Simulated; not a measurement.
Consider the redistribution: `N#C[SiH2]C#N` + `[Cl][InH2]` → `N#C[SiH2]Cl` + `N#[C][InH2]`.

Gas-phase electronic energies from the program, PBE0-D4/def2-TZVP geometries. CCSD(T)/CBS adds triple-zeta CCSD(T) − MP2 to the extrapolated MP2 energy (def2 sets, frozen cores). Functionals use def2-TZVPP. Elements past krypton have def2 core potentials. For In outer-core shells are correlated without core-valence functions, which leaves a few kJ/mol of doubt a bond.

(1) Is it downhill or uphill in electronic energy at CCSD(T)/CBS, and by how much? (Estimate.)

(2) What do these levels give: PBE-D4, CAM-B3LYP-D4, r2SCAN, CCSD/def2-TZVPP, CCSD(T)/def2-TZVPP, SCS-MP2/def2-QZVPP? (Estimate.)

Largest T1 diagnostic among the species: 0.015.

Answers

(1) The program gave: Uphill: ΔE = +18.6 kJ/mol.

(2) The program gave: PBE-D4 22.7, CAM-B3LYP-D4 19.8, r2SCAN 22.5, CCSD/def2-TZVPP 14.0, CCSD(T)/def2-TZVPP 13.7, SCS-MP2/def2-QZVPP 17.3 kJ/mol.

At CCSD(T), def2-SVP lies +4.0 kJ/mol from the extrapolated value and def2-TZVPP −4.9 kJ/mol. From BLYP to BHLYP (50 % exact exchange), in def2-TZVPP and without D4, ΔE moves by −5.2 kJ/mol. In def2-TZVPP, CCSD(T) changes the Hartree–Fock value by −5.9 kJ/mol (the triples alone add −0.3 kJ/mol) and MP2 changes it by −6.2 kJ/mol.

Wall-clock times of runs on species here (4 to 7 atoms): CCSD(T)/def2-SVP single point (4 runs), 0.4 to 1.6 s each; PBE0-D4/def2-TZVP vibrational analysis (4 runs), 5.5 to 56 s each. They ran on 2 to 4 threads of Arm Neoverse V1 (where recorded). Some hosts were shared, and the program was a development build.
